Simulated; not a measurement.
No2+, 100 electrons, occupied as [Rn] 5f14. Calculated with a radial shooting solver on a logarithmic mesh with Libxc functionals: Dirac Kohn-Sham, PBEsol, spin-unpolarised, spherical densities, point nucleus; speed of light set to 685.18 atomic units (5 times the physical value, a model run).

Normalised radial functions P(r) = r R(r) (large component), r in bohr:

```
   r/bohr * 5d5/2, o 5f5/2 (the largest magnitude, 1.32, reaches the edge; | marks zero, & curves that meet)
0.0004915                             &
0.0007631                             &
 0.001194                             &
 0.001855                             &
  0.00288                             &
 0.004507                             &
 0.006998                             &
  0.01087                             &
  0.01701                             o*
  0.02641                             o  *
    0.041                             |o    *
  0.06418                             | o        *
  0.09965                             |     o   *
   0.1547                         *   |          o
   0.2422             *               |          o
    0.376                          o  | *
   0.5839         o                   |                          *
   0.9139        o                    |                    *
    1.419                 o           |    *
    2.203                         o   *
    3.448                            o*
    5.354                             &
```

5d5/2: eigenvalue -163.12 eV, 2 radial nodes at r = 0.140, 0.367 bohr, <r> = 0.722 bohr, 90 % of the charge inside 1.05 bohr. 5f5/2: eigenvalue -28.608 eV, 1 radial node at r = 0.351 bohr, <r> = 0.971 bohr, 90 % of the charge inside 1.53 bohr.

Run time: the run behind this needed 0.22 s (wall time) on one thread (processor not recorded).
